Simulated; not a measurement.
```yaml
crystal:
  periodic: [false, false, false]
  atoms:
    - {symbol: C, position_ang: [-0.711939, -0.802504, -2.923132]}
    - {symbol: C, position_ang: [-0.500754, 0.228725, -1.877806]}
    - {symbol: C, position_ang: [0.694641, 0.161791, -0.703976]}
    - {symbol: N, position_ang: [0.085743, 0.237077, 0.799375]}
    - {symbol: C, position_ang: [-0.781533, -1.059554, 1.233396]}
    - {symbol: Si, position_ang: [0.893893, 1.358433, 2.138496]}
    - {symbol: H, position_ang: [-0.006006, -1.791255, -2.985361]}
    - {symbol: H, position_ang: [-1.586615, -0.696552, -3.758259]}
    - {symbol: H, position_ang: [-1.229459, 1.204288, -1.825890]}
    - {symbol: H, position_ang: [1.453539, 1.114323, -0.860884]}
    - {symbol: H, position_ang: [1.368133, -0.858961, -0.867303]}
    - {symbol: H, position_ang: [-0.101045, -2.086047, 1.283437]}
    - {symbol: H, position_ang: [-1.279352, -0.883363, 2.336753]}
    - {symbol: H, position_ang: [-1.693936, -1.258623, 0.439225]}
    - {symbol: H, position_ang: [2.256089, 0.717481, 2.876388]}
    - {symbol: H, position_ang: [1.348003, 2.782179, 1.404447]}
    - {symbol: H, position_ang: [-0.230677, 1.632227, 3.335783]}
basis:
  gaussian: {orbitals: pcseg-2, final_grid: {core_spheres: 1, valence_spheres: 1, degree: 5}}
total_charge: 1
magnetization: {spin_polarized: true, initial_magnetization: 1}
hamiltonian: {xc: {name: r2SCAN}}
```

```sh
$ dft run in.yaml --threads 4 --pin off --events-out ev --progress --plain --max-ram 11315MiB
```

Shortened log:

```
Functional definition: r2SCAN
1622 factors; their error is unknown
mean field evaluation 1: about -13654.0071 eV, gradient 6.6e1 eV
mean field evaluation 2: about -13319.5181 eV, gradient 2.0e2 eV
mean field evaluation 4: about -13673.1134 eV, gradient 2.8e1 eV
mean field evaluation 8: about -13680.0482 eV, gradient 3.5e0 eV
mean field evaluation 16: about -13620.5392 eV, gradient 2.1e0 eV
mean field evaluation 32: about -13620.6009 eV, gradient 6.0e-2 eV
mean field -13620.60417417 eV, -500.5479710238 hartree, gradient 2.5e-5 eV, S^2 0.876821; 3 other end points of the search recorded, 0 dependent functions left out
reference -13620.60434648 eV, -500.5479773557 hartree; 28, 27 occupied and 310, 311 virtual orbitals, 1622 factors
Total energy: -13620.60434648 eV, -500.5479773557 hartree
```

(1) What is wrong with this run?

Answers

(1) The integration grid is far too coarse. The run converged. The result belongs to that input, not to the molecule as meant.
